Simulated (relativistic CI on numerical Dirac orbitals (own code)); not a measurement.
**Es⁸⁷⁺: sensitivity of the levels to the model**

Base calculation: Dirac-Coulomb-Breit CI, KLI orbitals optimised for each configuration, QED by a radiative potential, unscaled Slater integrals.

CI space (outside the closed core [Ne]): 3s², 3s3p, 3p², 3s3d, 3d², 3p3d, 3p4s, 3s4s, 3d4s, 3s4p, 3s4d, 3s4f, 3s5s, 3s5p, 4s², 3s5d, 3s5f, 3s5g, 3s6s, 3s6p, 3s6d. Levels of other configurations are missing.

Variants: (1) valence Slater integrals scaled by 0.9; (2) Breit term removed; (3) non-relativistic limit. Shifts of the energy above 3s² ¹S0, in eV, for the lowest level and the first level of each name with at least 55 % of one term (blank where a level changes its place among those of its configuration and J or its character, or is not in the variant):

```
    Level     Base   Δ(1)    Δ(2)      Δ(3)
  3s² ¹S0     0.00   0.00    0.00      0.00
3s3p ³P°0   230.05  +1.32  -12.88    -71.31
3s3p ³P°1   254.63  -1.12  -11.63    -95.89
  3p² ³P0   543.34  -1.86  -26.19   -178.76
3s3p ³P°2  1786.00  +1.35   +3.35  -1627.26
3s3p ¹P°1  1840.26  -3.89   +2.54  -1616.73
  3p² ³P1  2076.56  +0.38  -10.27  -1711.99
 3s3d ³D1  2094.52  -0.02   +5.46  -1654.22
3p3d ³F°2  2339.13  +2.17   -6.18  -1728.55
 3s3d ³D3  2410.25  +0.04  +13.17  -1969.95
 3s3d ¹D2  2434.69  -2.62  +11.95  -1949.25
  3p² ³P2  3641.78  -0.40   +5.46  -3277.20
  3p² ¹S0  3670.96  -2.93   +3.79  -3250.60
3p3d ³P°1  3932.49  -1.63   +7.97  -3293.09
3p3d ³P°0  3932.58  -1.48   +6.21  -3293.18
  3d² ³F2  4210.26  -0.01  +11.26  -3321.36
3p3d ³F°4  4217.04  +1.55  +15.95  -3606.46
  3d² ³P0  4250.92  -3.80   +8.09  -3338.89
3p3d ³D°3  4258.52  -2.64  +15.42          
3p3d ¹P°1  4277.68  -4.40  +13.18  -3587.28
  3d² ³F3  4520.15  +0.60  +18.10  -3631.26
  3d² ¹G4  4540.80  -1.65  +20.48
```

At this charge energies of transitions that change n are usually good to better than 1 %, and those within a shell (Δn = 0) to a few per cent.

Ionisation energy from the two ground configurations alone: base 14457.3 eV; Breit term removed 14476.5 eV. The NIST ASD value (theoretical) is 14460 eV.

LS names give the leading component of a level, which can be under half, so a name can repeat, a term be missing and a line seem to break the LS rules.

Time and hardware: 4 timed runs behind this needed 0.41 to 1.4 s of wall time each, on one thread (processor not recorded).
